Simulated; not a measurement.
All-electron atom: U3+ in [Rn] 5f2 7d1 (not the ground configuration). Calculated with a radial shooting solver on a logarithmic mesh with Libxc functionals: scalar-relativistic Kohn-Sham, SCAN, spin-polarised, spherical densities, finite nucleus; open shells are filled with parallel spins first (spin-orbit coupling, left out, can overturn this in heavy ions); meta-GGA in the generalised Kohn-Sham scheme; Fermi nuclear charge, rms radius 5.8571 fm.

Normalised radial functions P(r) = r R(r), r in bohr:

```
   r/bohr * 6p down (the largest magnitude, 0.811, reaches the edge; | marks zero)
 0.002007                             *
 0.003295                             *
 0.005369                             |*
 0.008746                             | *
  0.01425                             |   *
  0.02321                             |    *
  0.03811                             |    *
  0.06209                            *|
   0.1011                     *       |
   0.1648                            *|
   0.2706                             |          *
   0.4408                      *      |
   0.7181                *            |
     1.17                             |                    *
    1.921                             |                          *
    3.129                             |      *
    5.098                             *
    8.304                             *
    13.64                             *
```

6p down: eigenvalue -52.488 eV, 4 radial nodes at r = 0.0595, 0.169, 0.390, 0.884 bohr, <r> = 1.73 bohr, 90 % of the charge inside 2.47 bohr.

Time and hardware: the run behind this took 0.37 s (wall time) on one thread (processor not recorded).
